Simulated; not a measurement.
`[SiH3]BCBr` + BH₃ → `BB[SiH3]` + `CBr` at 700 K and 1 bar (formal exchange of groups at a B–C bond).

Isolated molecules relaxed with PBE0-D4/def2-TZVP; ΔE leaves out vibrations. CCSD(T)/CBS adds triple-zeta CCSD(T) − MP2 to the extrapolated MP2 energy (def2 sets, frozen cores). This one scheme is used for every species. For Br outer-core shells are correlated without core-valence functions, which leaves a few kJ/mol of doubt a bond. Scalar relativity is left out up to krypton. One conformer a species, not always the lowest. Close contacts that the SMILES don't draw, and that count in the energies: Br···B 2.29 Å in `[SiH3]BCBr`.

```tsv
species	CCSD(T)/CBS energy (Eh)	H − E (kJ/mol)	S (J/(mol·K))
`[SiH3]BCBr`	-2928.82955	245.1	452.9
BH₃	-26.55200	96.5	225.0
`BB[SiH3]`	-342.20223	214.0	417.5
`CBr`	-2613.17401	130.7	291.4
```

H − E and S are ideal-gas, rigid-rotor, harmonic terms from PBE0-D4/def2-TZVP, for one conformer and one mirror image of each species. 1 Eh = 2625.50 kJ/mol, R = 8.31446 J/(mol·K).

By hand: ΔE, ΔH, ΔS and ΔG.

ΔE = (-342.20223) + (-2613.17401) − (-2928.82955) − (-26.55200) = 0.00531 Eh = 13.9 kJ/mol. Δ(H − E) = 214.0 + 130.7 − 245.1 − 96.5 = 3.1, so ΔH = 17.0 kJ/mol. ΔS = 417.5 + 291.4 − 452.9 − 225.0 = 31.0 J/(mol·K). ΔG = 17.0 − 700 × (31.0)/1000 = -4.7 kJ/mol.

By hand: the equilibrium constant, and the temperature at which ΔG would vanish if ΔH and ΔS stayed fixed.

log₁₀ K = −ΔG/(RT ln 10) = 0.4. ΔG = 0 at ΔH/ΔS = 548 K.

TΔS isn't small against ΔH here. The sign of ΔG lies within the doubt. A doubt of 5 kJ/mol in ΔE shifts log₁₀ K by 0.4 here. Other conformers and mirror images would add mixing entropy, several J/(mol·K) or more a flexible species. These are equilibria of isolated gas molecules and say nothing of rates. Largest T1 diagnostic: 0.015 (customary marks: 0.02 for closed shells, 0.045 for open ones).

Wall-clock times of runs on species here (4 to 10 atoms): PBE0-D4/def2-TZVP relaxation (4 runs), 2 to 24 s each; PBE0-D4/def2-TZVP vibrational analysis (4 runs), 3.5 s to 2.1 min each. They ran on 2 to 4 threads of Arm Neoverse V2 or Intel Xeon Platinum 8581C (where recorded). Some hosts were shared, so the times are rough. The program was a development build.
